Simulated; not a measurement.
Born–Oppenheimer molecular dynamics of AlBCl$_{2}$H$_{3}$N (8 atoms, charge 0, multiplicity 1). It starts at the highest image of a converged band. Of that band: The profile has 3 maxima (images 1, 4, 6) with wells between them (images 2, 5): this band takes more than one step, which may be the mechanism or a detour left from its start path. Neighbouring images differ by up to 5.7 eV, so the band resolves the path poorly. A vibrational analysis at the climbing image gives one clearly imaginary mode, 62i cm⁻¹: a first-order saddle point.

Theory: UKS r2SCAN-D4/STO-3G.

| Quantity | Value |
| --- | --- |
| ensemble | NVE (velocity Verlet) |
| time step | 0.5 fs |
| steps asked | 68 |
| starting velocities drawn for | 300 K |
| seed | 5895 |

Frames 0.5 fs apart, positions in Å, forces in eV/Å.

Velocities at 25.0 fs (Å/ps):

```
N -1.15 0.26 -1.44
B 0.67 -3.13 0.86
Al -3.07 2.36 1.98
Cl 0.01 -0.41 -2.01
Cl 2.71 -1.56 0.66
H -8.19 26.29 2.20
H 0.17 -15.57 -5.19
H 3.06 25.28 8.10
```

```xyz
8
Properties=species:S:1:pos:R:3:forces:R:3 time_fs=25.0 energy_less_start_eV=0.080 T=197
N 0.813 -0.181 1.170 0.97 -0.64 0.29
B -0.494 -0.761 0.426 -0.08 0.22 -0.46
Al -0.928 0.190 -1.288 -0.34 0.05 0.28
Cl -0.641 -0.682 -3.181 0.04 -0.06 -0.15
Cl -2.325 1.797 -1.470 0.29 -0.28 0.09
H 1.013 -0.626 2.111 -0.56 0.01 0.36
H 0.773 0.856 1.383 0.23 0.19 0.00
H 1.777 -0.371 0.725 -0.55 0.51 -0.42
8
Properties=species:S:1:pos:R:3:forces:R:3 time_fs=25.5 energy_less_start_eV=0.076 T=202
N 0.812 -0.181 1.169 0.93 -0.72 0.19
B -0.494 -0.762 0.426 -0.11 0.22 -0.49
Al -0.929 0.191 -1.287 -0.29 -0.02 0.26
Cl -0.641 -0.682 -3.182 0.04 -0.04 -0.10
Cl -2.323 1.796 -1.469 0.25 -0.24 0.09
H 1.008 -0.613 2.113 -0.50 -0.15 0.48
H 0.773 0.848 1.380 0.14 0.56 0.03
H 1.778 -0.358 0.729 -0.47 0.39 -0.45
8
Properties=species:S:1:pos:R:3:forces:R:3 time_fs=26.0 energy_less_start_eV=0.076 T=203
N 0.812 -0.181 1.169 0.85 -0.75 0.13
B -0.494 -0.764 0.427 -0.12 0.22 -0.51
Al -0.931 0.192 -1.286 -0.24 -0.10 0.22
Cl -0.641 -0.682 -3.183 0.03 -0.02 -0.06
Cl -2.322 1.795 -1.469 0.22 -0.20 0.08
H 1.002 -0.600 2.115 -0.42 -0.30 0.55
H 0.774 0.842 1.377 0.05 0.89 0.05
H 1.778 -0.344 0.731 -0.36 0.26 -0.48
8
Properties=species:S:1:pos:R:3:forces:R:3 time_fs=26.5 energy_less_start_eV=0.077 T=202
N 0.812 -0.181 1.168 0.74 -0.71 0.14
B -0.493 -0.765 0.427 -0.14 0.22 -0.53
Al -0.932 0.193 -1.285 -0.19 -0.17 0.19
Cl -0.641 -0.682 -3.184 0.02 0.00 -0.02
Cl -2.320 1.794 -1.469 0.18 -0.15 0.08
H 0.995 -0.588 2.119 -0.34 -0.41 0.57
H 0.775 0.838 1.375 -0.04 1.12 0.06
H 1.776 -0.329 0.733 -0.23 0.11 -0.49
8
Properties=species:S:1:pos:R:3:forces:R:3 time_fs=27.0 energy_less_start_eV=0.077 T=201
N 0.812 -0.181 1.167 0.60 -0.58 0.22
B -0.493 -0.767 0.427 -0.15 0.21 -0.55
Al -0.934 0.195 -1.284 -0.14 -0.24 0.16
Cl -0.641 -0.683 -3.185 0.01 0.02 0.02
Cl -2.319 1.794 -1.468 0.14 -0.11 0.08
H 0.987 -0.577 2.125 -0.26 -0.49 0.53
H 0.776 0.837 1.373 -0.13 1.22 0.05
H 1.775 -0.314 0.733 -0.09 -0.04 -0.50
8
Properties=species:S:1:pos:R:3:forces:R:3 time_fs=27.5 energy_less_start_eV=0.077 T=202
N 0.812 -0.182 1.167 0.45 -0.34 0.36
B -0.493 -0.768 0.427 -0.15 0.21 -0.56
Al -0.936 0.196 -1.282 -0.09 -0.31 0.12
Cl -0.641 -0.683 -3.186 0.01 0.04 0.06
Cl -2.317 1.793 -1.468 0.10 -0.07 0.07
H 0.979 -0.567 2.131 -0.17 -0.53 0.41
H 0.776 0.838 1.371 -0.20 1.17 0.03
H 1.773 -0.299 0.732 0.05 -0.18 -0.49
8
Properties=species:S:1:pos:R:3:forces:R:3 time_fs=28.0 energy_less_start_eV=0.076 T=202
N 0.812 -0.182 1.166 0.30 -0.02 0.55
B -0.493 -0.769 0.427 -0.14 0.21 -0.57
Al -0.937 0.197 -1.281 -0.04 -0.38 0.08
Cl -0.641 -0.683 -3.187 0.00 0.06 0.10
Cl -2.316 1.792 -1.468 0.06 -0.02 0.07
H 0.970 -0.558 2.139 -0.09 -0.53 0.24
H 0.776 0.842 1.369 -0.25 0.99 -0.01
H 1.771 -0.284 0.729 0.16 -0.31 -0.46
8
Properties=species:S:1:pos:R:3:forces:R:3 time_fs=28.5 energy_less_start_eV=0.077 T=201
N 0.812 -0.182 1.166 0.16 0.36 0.75
B -0.493 -0.770 0.426 -0.13 0.22 -0.57
Al -0.939 0.198 -1.280 0.01 -0.45 0.05
Cl -0.641 -0.683 -3.188 -0.01 0.08 0.14
Cl -2.315 1.791 -1.467 0.02 0.02 0.06
H 0.961 -0.551 2.147 0.00 -0.51 0.04
H 0.775 0.849 1.367 -0.29 0.71 -0.06
H 1.770 -0.270 0.726 0.25 -0.43 -0.41
8
Properties=species:S:1:pos:R:3:forces:R:3 time_fs=29.0 energy_less_start_eV=0.082 T=195
N 0.812 -0.183 1.165 0.04 0.76 0.95
B -0.493 -0.772 0.426 -0.11 0.22 -0.57
Al -0.941 0.199 -1.279 0.05 -0.52 0.00
Cl -0.641 -0.683 -3.189 -0.01 0.10 0.18
Cl -2.313 1.790 -1.467 -0.02 0.07 0.06
H 0.952 -0.545 2.156 0.08 -0.47 -0.18
H 0.774 0.858 1.365 -0.32 0.37 -0.11
H 1.769 -0.258 0.722 0.29 -0.53 -0.33
8
Properties=species:S:1:pos:R:3:forces:R:3 time_fs=29.5 energy_less_start_eV=0.091 T=183
N 0.813 -0.183 1.165 -0.05 1.14 1.10
B -0.492 -0.773 0.425 -0.09 0.22 -0.56
Al -0.942 0.200 -1.278 0.10 -0.59 -0.04
Cl -0.641 -0.684 -3.190 -0.02 0.12 0.22
Cl -2.312 1.790 -1.466 -0.06 0.11 0.06
H 0.943 -0.540 2.163 0.16 -0.42 -0.39
H 0.772 0.867 1.362 -0.32 0.01 -0.15
H 1.769 -0.246 0.717 0.28 -0.61 -0.24
8
Properties=species:S:1:pos:R:3:forces:R:3 time_fs=30.0 energy_less_start_eV=0.104 T=166
N 0.813 -0.183 1.165 -0.11 1.48 1.19
B -0.492 -0.774 0.424 -0.06 0.23 -0.55
Al -0.944 0.201 -1.277 0.14 -0.65 -0.08
Cl -0.641 -0.684 -3.191 -0.03 0.14 0.26
Cl -2.310 1.789 -1.466 -0.09 0.16 0.05
H 0.935 -0.536 2.170 0.24 -0.36 -0.58
H 0.769 0.876 1.359 -0.32 -0.32 -0.18
H 1.769 -0.236 0.711 0.23 -0.67 -0.12
8
Properties=species:S:1:pos:R:3:forces:R:3 time_fs=30.5 energy_less_start_eV=0.120 T=147
N 0.813 -0.183 1.166 -0.13 1.76 1.21
B -0.492 -0.775 0.424 -0.04 0.23 -0.53
Al -0.946 0.202 -1.276 0.19 -0.72 -0.12
Cl -0.641 -0.684 -3.192 -0.03 0.15 0.30
Cl -2.309 1.788 -1.466 -0.13 0.20 0.05
H 0.927 -0.532 2.176 0.32 -0.32 -0.72
H 0.765 0.885 1.356 -0.30 -0.61 -0.19
H 1.770 -0.228 0.705 0.14 -0.71 0.01
```

Of the whole run (34 fs, mean temperature of the second half 169 K): The conserved energy stayed within 0.13 meV per atom of its start (net change 0.065 meV per atom), so the integration is sound. A run of 0.034 ps of so small a system gives no equilibrium averages. Limits of this set-up: minimal basis.

The run took 4.5 min on 1 thread of Intel(R) Xeon(R) Platinum 8375C CPU @ 2.90GHz (Ice Lake), with other jobs on the host, peak memory 0.19 GiB.
